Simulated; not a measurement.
Z-matrix (Å, degrees):
```
C
S 1 1.793
O 1 1.354 2 113.6
F 1 1.360 2 111.3 3 130.3
Ge 1 1.931 2 124.5 3 -77.5
H 2 1.343 1 95.0 3 177.3
H 5 1.528 1 120.8 2 -172.5
H 5 1.527 1 120.7 2 18.3
```

Total charge 0; spin multiplicity 1.

List the PBE/def2-TZVPP orbital energies in eV (the Gaussian-basis code of the program). (Best estimate.)

Computed: Occupied: -10805.38, -2396.22, -1338.72, -1192.17, -1192.11, -1192.11, -660.43, -510.92, -273.47, -209.17, -163.32, -155.34, -155.24, -155.05, -114.86, -114.71, -114.70, -30.98, -30.70, -30.60, -30.57, -30.49, -30.48, -26.16, -19.26, -15.25, -14.51, -12.86, -12.06, -11.50, -10.09, -9.47, -9.33, -8.81, -7.49, -6.83, -5.84. Lowest empty: -2.28, -0.98, -0.51, 0.36, 0.57, 0.86, 2.44, 2.94.
